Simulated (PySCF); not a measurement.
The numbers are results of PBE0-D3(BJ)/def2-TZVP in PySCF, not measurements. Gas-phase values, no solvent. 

Reference species (SMILES): `C(=[SiH]\C)/C` (neutral, multiplicity 1).

The dipole moment is 1.22 D and the HOMO comes out as -5.80 eV.

Changed species: `C[C@@H]1C[SiH2]1`.

### Question
Give the shifts of the dipole moment and HOMO.

### Answer
the dipole moment falls by 0.97 D, to 0.25 D; the HOMO drops by 0.89 eV, to -6.69 eV.
